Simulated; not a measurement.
Species: Cd IV. Configuration: [Ar] 3d10 4p6 4d9 5p2 (not the ground configuration). Method: Dirac Kohn-Sham, BLYP, spin-unpolarised, spherical densities, point nucleus; open shells are shared between the two j in proportion to 2j + 1; computed with a radial shooting solver on a logarithmic mesh with Libxc functionals.

X-ray form factor f0, the Fourier transform of the density (f0(0) = 45):

sin(theta)/lambda (1/angstrom)  f0 (electrons)
0.05                                    44.373
0.1                                     42.677
0.15                                    40.332
0.2                                     37.744
0.25                                    35.169
0.3                                     32.721
0.4                                     28.369
0.5                                     24.854
0.6                                     22.155
0.8                                     18.442
1                                       15.696
1.25                                    12.658
1.5                                     10.093
2                                        6.892

Cost: the calculation behind this needed 0.2 s (wall time) on one thread of Arm Neoverse N1. The host was shared, so the time is rough.
